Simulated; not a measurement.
A geometry relaxed with PBE0-D3(BJ)/def2-TZVP run with an electronic-structure code, charge 0, multiplicity 3:

```xyz
4

C     -2.0075    -0.3276    -0.0098
N     -0.8953     0.0690    -0.0010
Si     0.6597     0.7665     0.0134
Cl     2.2432    -0.5080    -0.0025
```

Q: Write the SMILES and the bond lengths and angles.

A: `[C-]#[N+][Si]Cl`
Bond lengths (Å): C1–N2 1.181, N2–Si3 1.704, Si3–Cl4 2.033. Angles (°): C1–N2–Si3 175.5, N2–Si3–Cl4 117.0.
